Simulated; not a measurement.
Reaction (ligand exchange at the Si–C bond): `O[SiH2]C[SiH](O)F` + `CN[SiH2]O` → `CN([SiH2]O)[SiH2]O` + `C[SiH](O)F`

Program: an electronic-structure code. Geometries: PBE0-D4/def2-TZVP. ΔE: electronic, gas phase. CBS: MP2 limit from def2 TZ/QZ plus the TZ coupled-cluster correction, frozen cores. Functionals use def2-TZVPP. B3LYP here is the variant with VWN-RPA as its local correlation; programs differ in this. One conformer a species, not always the lowest.

Q: Is it downhill or uphill in electronic energy at CCSD(T)/CBS, and by how much? (Estimate.)

A: Computed: Downhill: ΔE = -45.7 kJ/mol.

Q: What do these levels give: PBE0-D4, B3LYP-D4, ωB97X-V, ωB97M-V, B2PLYP, B3LYP, HF/def2-TZVPP, MP2/def2-TZVPP, SCS-MP2/def2-TZVPP, CCSD(T)/def2-TZVPP, HF/def2-QZVPP, MP2/CBS(def2)? (Best estimate.)

A: the program gave: PBE0-D4 -40.2, B3LYP-D4 -46.0, ωB97X-V -43.3, ωB97M-V -43.8, B2PLYP -45.3, B3LYP -42.3, HF/def2-TZVPP -49.5, MP2/def2-TZVPP -48.0, SCS-MP2/def2-TZVPP -48.7, CCSD(T)/def2-TZVPP -46.5, HF/def2-QZVPP -50.4, MP2/CBS(def2) -47.2 kJ/mol.

Largest T1 diagnostic among the species: 0.011.

The D4 term adds −3.6 kJ/mol with B3LYP and −1.9 kJ/mol with PBE0; it sums over pairs of atoms, weighted by their polarisabilities, and B3LYP, whose exchange is more repulsive, gets the larger term.

Wall times of runs on species here (9 to 15 atoms): PBE0-D4/def2-TZVPP single point (4 runs), 2.5 to 8 s each on 2 threads, plus one NVIDIA H100 GPU for 2 of the runs; PBE0-D4/def2-TZVP vibrational analysis (2 runs), 1.8 to 2.4 min each on 2 threads. They ran on AMD EPYC 7R13 or Arm Neoverse V2 (where recorded). Some hosts and some GPUs were shared, so the times are rough. The program was a development build.
